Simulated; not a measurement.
Values are calculated unless marked as measured or tabulated.
Q: These are the eigenvalues of the occupied orbitals of an atom or ion with whole-number occupations (eV). Code: a radial shooting solver on a logarithmic mesh with Libxc functionals. Model: Dirac Kohn-Sham, PBE, spin-unpolarised, spherical densities, finite nucleus; Fermi nuclear charge, rms radius of each element as measured or else 0.836 A^(1/3) + 0.57 fm.

| orbital | eigenvalue |
|---|---|
| 1s1/2 | -178595.7 |
| 2s1/2 | -36451.67 |
| 2p1/2 | -35497.30 |
| 2p3/2 | -26202.21 |
| 3s1/2 | -10283.35 |
| 3p1/2 | -9819.203 |
| 3p3/2 | -7584.196 |
| 3d3/2 | -6855.046 |
| 3d5/2 | -6459.918 |
| 4s1/2 | -3452.396 |
| 4p1/2 | -3227.577 |
| 4p3/2 | -2592.390 |
| 4d3/2 | -2241.291 |
| 4d5/2 | -2135.097 |
| 4f5/2 | -1676.087 |
| 4f7/2 | -1644.865 |
| 5s1/2 | -1423.086 |
| 5p1/2 | -1322.235 |
| 5p3/2 | -1128.900 |
| 5d3/2 | -976.9080 |
| 5d5/2 | -945.9775 |
| 5f5/2 | -760.0821 |
| 6s1/2 | -751.5942 |

Which element is it, and in what charge state? The configuration may be excited.

A: Z = 109, meitnerium, charge +29: Mt29+ in [Xe] 4f14 5d10 5f(5/2: 1, 7/2: 0) 6s1. The list shows which subshells hold electrons but not how many an open one holds; the 1s level, -6563.3 hartree, gives Z - s = 114.6 by -(Z - s)^2/2, which with screening and relativity narrows Z to a few neighbours, and the depths of the outer levels then fix element, charge and occupations together.

The run behind this took 0.22 s (wall time) on one thread (processor not recorded).
